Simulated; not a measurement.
A series at Ga: from `[GaH3]`, ligands are replaced one by one, each step taking up CH₃OH and setting free H₂; n counts the steps. PBE0-D4/def2-TZVP geometries. Each molecule was computed in one conformer, which needn't be the lowest.

CBS adds triple-zeta CCSD(T) − MP2 to the MP2 limit, frozen cores; atoms without spin–orbit coupling. Outer-core shells of Ga are correlated without core-valence functions. Scalar relativity is left out up to krypton. Spin–orbit coupling is left out.

```csv
n,molecule,"atomization energy, CCSD(T)/CBS (kJ/mol)"
0,`[GaH3]`,835.8
1,`C[O][GaH2]`,2579.1
2,`C[O][GaH][O]C`,?
3,`C[O][Ga]([O]C)[O]C`,6026.1
```

Q: By hand: fit a straight line y = ȳ + b (n − n̄) to the 3 given rows and predict n = 2.

A: n̄ = 1.333, ȳ = 3147.00; Σ(n − n̄)(y − ȳ) = 8069.40, Σ(n − n̄)² = 4.667, so b = 1729.03 kJ/mol a step. Prediction: 3147.00 + (1729.03) × (0.667) = 4300.3 kJ/mol.

Q: By hand: compare with the computed value, 4311.4 kJ/mol, and give the steps along the whole series.

A: The line misses by 11.1 kJ/mol (computed minus predicted). Steps: 1743.3, 1732.3, 1714.7 kJ/mol.

The steps differ by up to 28.6 kJ/mol, small against a whole step but well beyond the method's doubt, so the ligands' effects don't simply add. The miss is 0.2 % of the series' range. The energies themselves are unsure by some kJ/mol a bond, though much of that is common to the series.

Wall times of runs on species here (4 to 16 atoms): PBE0-D4/def2-TZVP relaxation (4 runs), 2.3 to 79 s each on 2 to 4 threads, plus one NVIDIA H100 GPU for one of the runs; PBE0-D4/def2-TZVP vibrational analysis (4 runs), 14 s to 3.3 min each on 2 to 4 threads, plus one NVIDIA H100 GPU for one of the runs. They ran on AMD EPYC 7R13 or Arm Neoverse V2 (where recorded). Some hosts and some GPUs were shared with other jobs. The program was a development build.
